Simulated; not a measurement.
Ra IV, configuration [Xe] 4f14 5d9.75 6s2 6p5.25 (fractional occupations, a model configuration).

Calculated with a radial shooting solver on a logarithmic mesh with Libxc functionals: scalar-relativistic Kohn-Sham, PBE, spin-unpolarised, spherical densities, finite nucleus; Fermi nuclear charge, rms radius 5.7211 fm.

Energy parts (eV):
| part | energy |
|---|---|
| total | -679213.33 |
| kinetic | 784381.14 |
| electron-nucleus | -1705309.27 |
| Hartree | 253559.66 |
| exchange-correlation | -11844.85 |

Orbitals (lengths in bohr, moments of r in powers of bohr; <r^-3> diverges for s and p1/2):
| orbital | occ. | eigenvalue (eV) | <r^-3> |
|---|---|---|---|
| 1s | 2 | -104147.0 | - |
| 2s | 2 | -19164.21 | - |
| 2p | 6 | -16160.83 | 39410 |
| 3s | 2 | -4774.180 | - |
| 3p | 6 | -3929.925 | 9394 |
| 3d | 10 | -3144.710 | 1084 |
| 4s | 2 | -1191.347 | - |
| 4p | 6 | -914.9410 | 2407 |
| 4d | 10 | -619.0181 | 250.5 |
| 4f | 14 | -299.1889 | 54.35 |
| 5s | 2 | -268.4484 | - |
| 5p | 6 | -185.7539 | 528.6 |
| 5d | 9.75 | -94.9695 | 42.81 |
| 5f | 0 | -19.1427 | 2.890 |
| 6s | 2 | -58.9677 | - |
| 6p | 5.25 | -39.4725 | 84.98 |
| 7s | 0 | -19.8398 | - |

The highest occupied level is 6p at -39.473 eV. The electron density at the nucleus is 4.848e+06 e/bohr^3 (large components only).

Run on one thread of a shared host, so times are rough (Arm Neoverse N1): 0.22 s of CPU time, 0.22 s wall, 15 iterations on 2297 mesh points.
